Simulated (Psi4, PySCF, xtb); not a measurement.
Intermolecular potential of CH3Cl ··· C3H6 (SMILES CCl and C1CC1). Monomers: optimised at B3LYP-D3(BJ) (def2-TZVP), held rigid. Orientation: lowest of the rigid-body minima from ten starts at GFN2-xTB. R is the distance of the centres of mass, along which the second monomer moves.

- PBE-D3(BJ)/def2-TZVP, counterpoise-corrected (Psi4)
- GFN1-xTB (xtb)
- RKS-LDA (SVWN5)/6-31G* = restricted LDA (SVWN5)/6-31G*, spherical d, no counterpoise correction run with PySCF
- SAPT0/jun-cc-pVDZ, frozen core (Psi4)

Interaction energies in kcal/mol:

```
R / Å  PBE-D3(BJ)/def2-TZVP  GFN1-xTB  RKS-LDA (SVWN5)/6-31G*
-----  --------------------  --------  ----------------------
3.40                   0.66      0.97                   -3.85
3.61                  -1.45     -0.64                   -4.62
3.74                  -2.02     -1.03                   -4.49
3.98                  -2.31     -1.19                   -3.75
4.18                  -2.17     -1.09                   -3.00
4.35                  -1.95     -0.97                   -2.40
4.65                  -1.51     -0.75                   -1.54
5.00                  -1.06     -0.55                   -0.87
5.52                  -0.59     -0.34                   -0.36
6.21                  -0.28     -0.18                   -0.13
7.17                  -0.12     -0.08                   -0.06
8.46                  -0.05     -0.03                   -0.03
```

Task: Predict the corresponding SAPT0/jun-cc-pVDZ column.

Result: 3.40: 1.92; 3.61: -0.38; 3.74: -1.05; 3.98: -1.47; 4.18: -1.45; 4.35: -1.31; 4.65: -1.03; 5.00: -0.73; 5.52: -0.44; 6.21: -0.23; 7.17: -0.11; 8.46: -0.05 (kcal/mol).
